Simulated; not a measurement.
Kinetic energies: the exact non-interacting value of the Kohn-Sham orbitals and orbital-free approximations, as 100 (|E| - |E exact|)/|E exact|, negative where the magnitude is too small. Species: Cs [Xe] 6s1; Lr2+ [Rn] 5f14 7s1; H 1s1; Yb+ [Xe] 4f14 6s1; Ra [Rn] 7s2. Method: non-relativistic Kohn-Sham, LDA (Slater exchange, Perdew-Wang correlation), spin-polarised, spherical densities, point nucleus; computed with a radial shooting solver on a logarithmic mesh with Libxc functionals. Every spin shell is full or empty, so the densities are truly spherical. Functionals are evaluated on that one density, not self-consistently.

functional            Cs     Lr2+         H      Yb+       Ra
exact (hartree)  7546.74  33542.6  0.466675  13382.6  23081.9
Thomas-Fermi       -5.17    -4.24     -9.01    -4.89    -4.46
von Weizsacker    -59.76   -67.52     0.00   -62.94   -65.74
TF + vW           +35.07   +28.24    +90.99   +32.16   +29.80
TF + vW/9          -0.70    -0.63     +2.10    -0.78    -0.66
TF + vW/5          +2.88    +2.25    +10.99    +2.52    +2.39
LC94               +0.04    +0.04     +1.66    -0.06    +0.04
APBEK              +0.09    +0.05     +1.53    -0.02    +0.06
revAPBEK           +0.25    +0.17     +2.42    +0.12    +0.19
Perdew 92          -0.69    -0.63     +2.12    -0.77    -0.65
Thakkar            -0.63    -0.84     +1.89    -0.81    -0.79
Pearson            -0.92    -0.76     -2.89    -0.95    -0.80
LKT               +18.44   +14.47    +61.68   +16.67   +15.35
PG1               +14.46   +11.25    +54.25   +13.00   +11.95
DePristo-Kress     -0.14    -0.20     +2.12    -0.26    -0.19

Cost: 5 timed runs behind this took 0.05 to 0.34 s of wall time each (median 0.27 s), on one thread of Arm Neoverse V2. The hosts were shared with other jobs, which can slow a run.
